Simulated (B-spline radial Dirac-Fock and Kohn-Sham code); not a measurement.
**X-ray scattering factor of Ds⁹⁰⁺**

System: Ds⁹⁰⁺, [Ar] 3d2 (predicted ground configuration).

Model: Dirac-Fock orbitals of the configuration average with a finite nucleus. Program: a radial B-spline solver. f₀ is the Fourier transform of the spherical electron density, S the Waller-Hartree incoherent function, and s = sin θ/λ. The electron scattering factor follows from the Mott-Bethe formula f_e = 0.023934 Å⁻¹·(Z − f₀)/s².

```csv
s (Å⁻¹),f₀,S,f_e (Å)
0,20.000,0.000,–
0.05,19.997,0.003,861.651
0.1,19.989,0.012,215.433
0.15,19.974,0.027,95.763
0.2,19.955,0.048,53.879
0.25,19.929,0.076,34.492
0.3,19.898,0.109,23.961
0.35,19.861,0.148,17.611
0.4,19.819,0.192,13.490
0.45,19.772,0.242,10.664
0.5,19.719,0.298,8.643
0.6,19.597,0.426,6.010
0.7,19.454,0.575,4.423
0.8,19.292,0.743,3.392
0.9,19.110,0.929,2.686
1,18.910,1.133,2.180
1.1,18.693,1.351,1.806
1.2,18.460,1.583,1.521
1.4,17.950,2.083,1.124
1.6,17.389,2.619,0.866
1.8,16.787,3.180,0.689
2,16.155,3.755,0.562
2.5,14.507,5.194,0.366
3,12.871,6.562,0.258
3.5,11.356,7.809,0.193
4,10.030,8.920,0.150
5,8.025,10.751,0.098
6,6.757,12.139,0.069
```

f₀ starts at the number of electrons, 20, and has fallen to half at s ≈ 4.02 Å⁻¹. The sum of ⟨r²⟩ over the electrons is 0.1545 bohr². For an ion f_e diverges as s goes to zero, because of the net charge.

Values without a named source are computed, but for edge energies of neutral atoms, which are taken from tables.
